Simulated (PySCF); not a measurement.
Input for PySCF:
```python
from pyscf import gto, scf, dft
from pyscf.geomopt import geometric_solver
from pyscf.hessian import thermo

mol = gto.M(
    atom='''
C     1.464655   -0.324713   -0.028500
C     0.031990    0.002442   -0.004513
F    -0.667607   -0.657322   -0.953532
F    -0.209575    1.305758   -0.186031
F    -0.558514   -0.334835    1.168006
H     1.756238   -1.354274    0.023453
H     2.185155    0.465492   -0.081372
''',
    basis='3-21g',
    charge=0,
    spin=1,
    verbose=3,
)

def method(m):
    mf = dft.UKS(m)
    mf.xc = 'pbe'
    return mf

conv, mol_eq = geometric_solver.kernel(method(mol), maxsteps=100, convergence_set='GAU_TIGHT')
print('optimisation converged:', conv)
print(mol_eq.tostring(format='xyz'))
mf = method(mol_eq)
mf.kernel()
hess = mf.Hessian().kernel()
freq = thermo.harmonic_analysis(mf.mol, hess)
print('frequencies / cm-1', freq['freq_wavenumber'].round(1))
th = thermo.thermo(mf, freq['freq_au'], 298.15, 101325)
thermo.dump_thermo(mf.mol, th)
```

Task: What number of basis functions does PBE/3-21G, optimisation and frequencies in PySCF give?

Result: 49

Task: What is the computed <S^2> (PBE/3-21G, optimisation and frequencies)?

Result: 0.753

Task: Predict the total energy at the end of the optimisation from PBE/3-21G, optimisation and frequencies.

Result: -374.446386 Ha

Task: Estimate the dipole moment that PBE/3-21G, optimisation and frequencies returns for this input.

Result: 2.02 D

Task: What is the computed HOMO energy (PBE/3-21G, optimisation and frequencies)?

Result: -6.08 eV

These values belong to the state on which the SCF converged, which isn't shown to be the lowest.
